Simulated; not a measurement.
The numbers below are computed, except where a source is named.
Species: Pd3+. Configuration: [Kr] 4d6 4f1 (not the ground configuration). Code: a radial shooting solver on a logarithmic mesh with Libxc functionals. Model: Dirac Kohn-Sham, revPBE, spin-unpolarised, spherical densities, point nucleus; open shells fill j = l - 1/2 first.

X-ray form factor f0, the Fourier transform of the density (f0(0) = 43):

sin(theta)/lambda (1/angstrom)  f0 (electrons)
0.05                                    42.332
0.1                                     40.700
0.15                                    38.633
0.2                                     36.340
0.25                                    33.927
0.3                                     31.528
0.4                                     27.204
0.5                                     23.808
0.6                                     21.262
0.8                                     17.676
1                                       14.855
1.25                                    11.754
1.5                                      9.287
2                                        6.461

Time and hardware: the run behind this took 0.13 s of wall time on one thread (processor not recorded).
